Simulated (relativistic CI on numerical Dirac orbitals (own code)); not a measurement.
Computed by Dirac-Coulomb-Breit CI, separate exchange-only KLI orbitals for each configuration, model QED (radiative potential, 1s self-energy scaled to tabulated hydrogen-like ionisation energies), valence Slater integrals scaled by 0.85, P86 correlation estimate, and configurations built on the next ion tied to the tabulated ionisation energy (semi-empirical) (own radial code, finite nucleus).

Configuration list (outside the closed core [Xe] 4f14 5d10 6s2): 5f13 6p6, 5f12 6p6 6d, 5f12 6p6 7s, 5f12 6p6 7p, 5f12 6p6 7d, 5f12 6p6 8s, 5f12 6p6 6f, 5f12 6p6 7f, 5f11 6p6 6d2, 5f13 6p5 6d, 5f12 6p6 5g, 5f14 6p5, 5f11 6p6 6d 7s, 5f13 6p5 6f, 5f12 6p6 8p, 5f13 6p4 6d2, 5f11 6p6 7s2, 5f13 6p5 7s, 5f12 6p6 8d, 5f11 6p6 6d 7p, 5f12 6p6 8f, 5f11 6p6 7s 7p, 5f13 6p5 7p, 5f14 6p4 6d. Levels of other configurations are missing.

Configurations that consist of the next ion and one excited electron were tied to the tabulated ionisation energy; Rydberg ones are usually within 1,000 to 3,000 cm⁻¹ and the lowest ones within about 6,000 (9,000 in d shells), while levels on excited terms of the next ion carry the error of that term, and the other configurations can be misplaced by 10,000 cm⁻¹ or more. Rates follow the energies as ν³ (E1, M1) or ν⁵ (E2), so rates, branching and lifetimes can be off by large factors. The fine structure of a lone outer electron comes out too small, for d and f at times inverted, and misplaced configurations move strength between like terms.

Outline of the computed level scheme of No IV. Lowest level of each configuration: 5f13 6p6 2F°_7/2 at 0.0000 eV; 5f12 6p6 6d 4F_9/2 at 9.7979 eV; 5f12 6p6 7s 4H_13/2 at 11.1215 eV.

Some strong electric-dipole decays among the lowest 45 levels: 5f12 6p6 6d 4F_9/2 → 5f13 6p6 2F°_7/2 (7.2e+07 s⁻¹); 5f12 6p6 6d 2G_7/2 → 5f13 6p6 2F°_7/2 (6.8e+07 s⁻¹); 5f12 6p6 6d 4H_9/2 → 5f13 6p6 2F°_7/2 (4.7e+07 s⁻¹); 5f12 6p6 6d 2G_9/2 → 5f13 6p6 2F°_7/2 (4.4e+07 s⁻¹); 5f12 6p6 6d 4D_7/2 → 5f13 6p6 2F°_7/2 (3.6e+07 s⁻¹); 5f12 6p6 6d 2F_7/2 → 5f13 6p6 2F°_7/2 (2.8e+07 s⁻¹); 5f12 6p6 6d 4D_5/2 → 5f13 6p6 2F°_7/2 (2.5e+07 s⁻¹); 5f12 6p6 6d 2F_5/2 → 5f13 6p6 2F°_7/2 (2.0e+07 s⁻¹).

Rates of lines that live on the mixing of spin multiplicities can be off by large factors.

LS names give the leading component of a level, which can be under half, so a name can repeat, a term be missing and a line seem to break the LS rules.

Timing: the run behind this needed 26 s (wall time) on one thread (processor not recorded).
